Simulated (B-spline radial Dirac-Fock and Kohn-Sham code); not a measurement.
Elastic scattering of 1.04 keV electrons by neutral neptunium

Model: relativistic (Dirac) partial waves in the static field of the Dirac-Fock atom with Furness-McCarthy exchange, without polarisation or absorption potentials. Program: a radial B-spline solver.

```
θ (°)  dσ/dΩ (a₀²/sr)  Sherman function
    0             408             0.000
   10            23.5            -0.001
   20            3.10            -0.014
   30            1.04             0.014
   40           0.599             0.070
   50           0.327             0.036
   60           0.111            -0.202
   70           0.126            -0.128
   80           0.239             0.078
   90           0.187             0.198
  100          0.0291             0.582
  110          0.0461            -0.463
  120           0.256            -0.166
  130           0.345            -0.101
  140           0.161            -0.097
  150          0.0153            -0.364
  160           0.293            -0.023
  170           0.866            -0.008
  180            1.17             0.000
```

**Question.** What integrated cross sections go with this distribution?

**Answer.** The total elastic cross section is 14.9 a₀², the first transport cross section 2.71 a₀² and the second, weighted with (3/2) sin²θ, 2.85 a₀². The mean deflection is ⟨1 − cos θ⟩ = 0.182, and 7.5 % of the collisions scatter beyond 90°.

On this grid of angles the cross section has minima near 60°, 100°, 150°, from interference among the few low partial waves with large phase shifts.

Phase shifts modulo π (rad) for κ = −1 to −5: -0.725, 0.151, 1.167, -0.982, 0.253.

Values without a named source are computed, but for edge energies of neutral atoms, which are taken from tables.
